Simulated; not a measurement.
Correlation energies from several functionals, in hartree. Species: Mn+ [Ar] 3d5 4s1; N4+ [He] 2s1. Method: non-relativistic Kohn-Sham, PBE, spin-polarised, spherical densities, point nucleus; computed with a radial shooting solver on a logarithmic mesh with Libxc functionals. Every spin shell is full or empty, so the densities are truly spherical. Functionals are evaluated on that one density, not self-consistently.

| functional | Mn+ | N4+ |
|---|---|---|
| PW92 | -1.9974 | -0.21464 |
| VWN5 | -2.0075 | -0.21566 |
| PZ | -1.9857 | -0.21383 |
| Chachiyo | -1.9588 | -0.21101 |
| PBE | -1.0140 | -0.056983 |
| LYP | -1.0396 | -0.074537 |
| P86 | -1.1490 | -0.065780 |
| PW91 | -1.1079 | -0.069551 |
| AM05 | -1.8327 | -0.18788 |
| TPSS | -1.0152 | -0.055198 |
| SCAN | -1.0188 | -0.055993 |
| r2SCAN | -1.0268 | -0.056094 |
| B95 | -1.1975 | -0.077260 |
| Tao-Mo | -0.95511 | -0.039802 |

Time and hardware: of two timed runs behind this, the shorter took 0.09 s of wall time and the longer 0.18 s, on one thread (processor not recorded).
